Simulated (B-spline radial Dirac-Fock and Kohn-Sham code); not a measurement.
# Compton profile of Hs¹⁰²⁺

System: the Hs¹⁰²⁺ ion, 1s2 2s2 2p2 (predicted ground configuration).

These are calculated numbers from an atomic code on a B-spline grid; the model is the impulse approximation on configuration-average Dirac-Fock orbitals. pz is in atomic units of momentum; subshell profiles are per electron, for a selection of subshells; open shells are spread over both j values by their weights.

```tsv
pz	J total	J 1s1/2	J 2s1/2	J 2p1/2	J 2p3/2
0	0.07321	0.00558	0.0199	0.00928	0.0121
1.6	0.07303	0.00557	0.0198	0.00928	0.0121
1.8	0.07299	0.00557	0.0198	0.00928	0.0121
2	0.07293	0.00557	0.0198	0.00928	0.0121
2.5	0.07278	0.00557	0.0197	0.00928	0.0121
3	0.07259	0.00557	0.0196	0.00928	0.0121
4	0.07211	0.00556	0.0194	0.00928	0.0121
5	0.07150	0.00555	0.0191	0.00928	0.0121
7	0.06991	0.00553	0.0183	0.00927	0.0120
10	0.06668	0.00548	0.0168	0.00924	0.0120
15	0.05958	0.00537	0.0137	0.00909	0.0116
20	0.05132	0.00522	0.0103	0.00876	0.0108
30	0.03535	0.00482	0.00487	0.00752	0.00821
40	0.02363	0.00434	0.00193	0.00583	0.00539
60	0.01206	0.00332	0.000516	0.00290	0.00184
100	0.004975	0.00172	0.000418	0.000647	0.000206
```

J(0) = 0.07321. The 2s1/2 subshell gives the largest part, 54 %.

Mean momentum ⟨p⟩ by subshell (a.u.): 1s1/2 160, 2s1/2 58.0, 2p1/2 73.7, 2p3/2 52.0.
